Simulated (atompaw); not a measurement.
## Logarithmic derivatives: Np, PAW (atompaw)

- Element: Np
- Generator: atompaw 4.2.0.5
- Type: PAW
- Functional: PBE
- Relativity: scalar-relativistic
- Frozen core: [Xe] 4f14 5d10
- Valence charge: 15
- Reference configuration: 5f4 6s2 6p6 6d1 7s2 7p0
- Partial waves: 6s (bound): rc 2.70 bohr; 7s (bound): rc 3.00 bohr; 6p (bound): rc 2.65 bohr; 7p (bound, empty): rc 3.00 bohr; 6d (bound): rc 3.00 bohr; 6d channel at 0.55 Ry: rc 3.00 bohr; 5f (bound): rc 3.00 bohr; 5f channel at 4.8 Ry: rc 3.00 bohr
- Local potential: bessel scheme, radius 2.90 bohr
- Core correction: smooth core density matched at 2.70 bohr
- Augmentation charge: besselshape compensation charge, radius 2.55 bohr; PAW radius 3.00 bohr; waves and projectors: custom polynom2 7 10 vanderbiltortho

The phase is arctan(r·u′/u) with u = r·R(r), unwrapped; energies in Ry, scanned from -6 to 5 Ry. A pole is an energy at which the radial function vanishes at the test radius. The pseudo phase is shifted by a multiple of π to meet the all-electron one at the reference energy, and phase errors are pseudo minus all-electron; the curves can meet again beyond the range given. Levels narrower than the energy grid can be missing from the lists of poles.

```tsv
channel	radius (bohr)	reference energy (Ry)	poles, all-electron	poles, pseudo	unbroken range about the reference energy with phases within 0.05 rad	phase error 1 Ry above the reference energy (rad)
s	3.02	-0.32	-3.62, 2.35	-3.62, 0.62	below 0.0	-0.457
p	3.02	-0.08	-1.55, 4.14	-1.55, 2.26	below 1.4	+0.012
d	3.02	-0.17	0.83	0.83	the whole range	-0.000
f	3.02	-0.31	-0.22, 3.85	-0.12, 4.54	-0.3 to -0.3	+0.322
```

Phases in the s channel:

```json
{"E (Ry)": "-6.00", "all-electron": "1.420", "pseudo": "1.421"}
{"E (Ry)": "-5.52", "all-electron": "1.411", "pseudo": "1.412"}
{"E (Ry)": "-5.04", "all-electron": "1.399", "pseudo": "1.399"}
{"E (Ry)": "-4.56", "all-electron": "1.382", "pseudo": "1.381"}
{"E (Ry)": "-4.08", "all-electron": "1.342", "pseudo": "1.341"}
{"E (Ry)": "-3.60", "all-electron": "-1.612", "pseudo": "-1.613"}
{"E (Ry)": "-3.12", "all-electron": "-1.753", "pseudo": "-1.756"}
{"E (Ry)": "-2.64", "all-electron": "-1.790", "pseudo": "-1.795"}
{"E (Ry)": "-2.16", "all-electron": "-1.829", "pseudo": "-1.836"}
{"E (Ry)": "-1.68", "all-electron": "-1.883", "pseudo": "-1.892"}
{"E (Ry)": "-1.20", "all-electron": "-1.974", "pseudo": "-1.984"}
{"E (Ry)": "-0.72", "all-electron": "-2.162", "pseudo": "-2.171"}
{"E (Ry)": "-0.24", "all-electron": "-2.725", "pseudo": "-2.727"}
{"E (Ry)": "0.24", "all-electron": "-3.884", "pseudo": "-4.068"}
{"E (Ry)": "0.72", "all-electron": "-4.377", "pseudo": "-4.878"}
{"E (Ry)": "1.20", "all-electron": "-4.551", "pseudo": "-6.770"}
{"E (Ry)": "1.68", "all-electron": "-4.639", "pseudo": "-7.439"}
{"E (Ry)": "2.16", "all-electron": "-4.695", "pseudo": "-7.605"}
{"E (Ry)": "2.64", "all-electron": "-4.738", "pseudo": "-7.684"}
{"E (Ry)": "3.12", "all-electron": "-4.776", "pseudo": "-7.731"}
{"E (Ry)": "3.60", "all-electron": "-4.815", "pseudo": "-7.764"}
{"E (Ry)": "4.08", "all-electron": "-4.861", "pseudo": "-7.788"}
{"E (Ry)": "4.56", "all-electron": "-4.926", "pseudo": "-7.807"}
```

Time and hardware: the atompaw run behind this needed 13 s of wall time on one thread (processor not recorded).
